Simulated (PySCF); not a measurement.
Mapped SMILES: `[N:1]#[C:2][C@H:3]1[CH2:4][CH2:5][CH2:6][C:7]2([CH2:8][CH2:9][CH2:10][CH2:11]2)[CH2:12]1`; H(Xn) means a hydrogen on atom n. Ha(C4), Ha(C5), Ha(C6), Ha(C12) are cis to C2 on the ring; Ha(C8), Ha(C9), Ha(C10), Ha(C11) are pro-R; Hb(C8), Hb(C9), Hb(C10), Hb(C11) are pro-S; Hb(C4), Hb(C5), Hb(C6), Hb(C12) are trans to C2 on the ring.

One conformer, no solvent, non-relativistic Hamiltonian. σ from GIAO-PBE/pcSseg-1; geometry: PBE0-D3(BJ)/def2-SVP; PySCF 2.14.

Referencing at the same level of theory: TMS for ¹³C (180.03 ppm), ¹H (31.20 ppm); NH3 for ¹⁵N (265.06 ppm).

```json
{"atoms": "Hb(C4)", "nucleus": "¹H", "count": "1", "δ (ppm)": "?"}
{"atoms": "C10", "nucleus": "¹³C", "count": "1", "δ (ppm)": "?"}
{"atoms": "C12", "nucleus": "¹³C", "count": "1", "δ (ppm)": "46.8"}
{"atoms": "Ha(C6)", "nucleus": "¹H", "count": "1", "δ (ppm)": "1.50"}
{"atoms": "Ha(C10)", "nucleus": "¹H", "count": "1", "δ (ppm)": "1.47"}
{"atoms": "C3", "nucleus": "¹³C", "count": "1", "δ (ppm)": "28.3"}
{"atoms": "C7", "nucleus": "¹³C", "count": "1", "δ (ppm)": "?"}
{"atoms": "C8", "nucleus": "¹³C", "count": "1", "δ (ppm)": "49.3"}
{"atoms": "C4", "nucleus": "¹³C", "count": "1", "δ (ppm)": "33.6"}
{"atoms": "Hb(C9)", "nucleus": "¹H", "count": "1", "δ (ppm)": "?"}
{"atoms": "Ha(C9)", "nucleus": "¹H", "count": "1", "δ (ppm)": "?"}
{"atoms": "Hb(C12)", "nucleus": "¹H", "count": "1", "δ (ppm)": "1.42"}
{"atoms": "C9", "nucleus": "¹³C", "count": "1", "δ (ppm)": "30.5"}
{"atoms": "H(C3)", "nucleus": "¹H", "count": "1", "δ (ppm)": "2.61"}
{"atoms": "Ha(C12)", "nucleus": "¹H", "count": "1", "δ (ppm)": "1.79"}
{"atoms": "C5", "nucleus": "¹³C", "count": "1", "δ (ppm)": "24.6"}
{"atoms": "Ha(C8)", "nucleus": "¹H", "count": "1", "δ (ppm)": "1.37"}
{"atoms": "Ha(C4)", "nucleus": "¹H", "count": "1", "δ (ppm)": "1.85"}
{"atoms": "Hb(C8)", "nucleus": "¹H", "count": "1", "δ (ppm)": "1.24"}
{"atoms": "C6", "nucleus": "¹³C", "count": "1", "δ (ppm)": "42.9"}
{"atoms": "Ha(C5)", "nucleus": "¹H", "count": "1", "δ (ppm)": "?"}
{"atoms": "C11", "nucleus": "¹³C", "count": "1", "δ (ppm)": "?"}
{"atoms": "N1", "nucleus": "¹⁵N", "count": "1", "δ (ppm)": "?"}
{"atoms": "Hb(C11)", "nucleus": "¹H", "count": "1", "δ (ppm)": "1.71"}
{"atoms": "Hb(C10)", "nucleus": "¹H", "count": "1", "δ (ppm)": "1.83"}
{"atoms": "Hb(C5)", "nucleus": "¹H", "count": "1", "δ (ppm)": "1.52"}
{"atoms": "Ha(C11)", "nucleus": "¹H", "count": "1", "δ (ppm)": "2.07"}
{"atoms": "C2", "nucleus": "¹³C", "count": "1", "δ (ppm)": "?"}
{"atoms": "Hb(C6)", "nucleus": "¹H", "count": "1", "δ (ppm)": "1.07"}
```

**Question.** Fill in the missing shifts.

**Answer.** 
- C2: 124.3 ppm, nitrile carbon; typical of a nitrile
- C7: 43.5 ppm, quaternary sp3 carbon in a ring; a saturated carbon with 4 carbon neighbours and no heteroatom attached
- C11: 41.5 ppm, sp3 CH2 in a ring; aliphatic region, no heteroatom directly attached
- C10: 32.4 ppm, sp3 CH2 in a ring; aliphatic region, no heteroatom directly attached
- Ha(C5): 2.07 ppm, hydrogen on an sp3 CH2 in a ring
- Hb(C9): 1.62 ppm, hydrogen on an sp3 CH2 in a ring; far from electronegative atoms and π systems
- Ha(C9): 1.42 ppm, hydrogen on an sp3 CH2 in a ring; far from electronegative atoms and π systems
- Hb(C4): 1.31 ppm, hydrogen on an sp3 CH2 in a ring
- N1: 302.5 ppm, nitrile nitrogen

Shifts are as computed. Against solution values, carbons near 30 ppm lie about +2 ppm off and those near 130 ppm about +2 ppm. Of 1309 compounds with measured shifts, 239 miss one by over three times the rms of a fit or turn the order of signals round; such compounds aren't used in these exercises. Experimental scales use liquid or dissolved standards, which lie at an offset from isolated NH3 (liquid NH3: subtract about 20 ppm). Unscaled 15N shifts of sp2 nitrogen come out 20 to 40 ppm too high even then.

Cost: the PBE/pcSseg-1 NMR shielding run behind this (29 atoms in its input) took 1.7 min on 2 threads of Intel Xeon Platinum 8488C, with a peak memory of 1.7 GiB. The host was shared, so the time is rough.
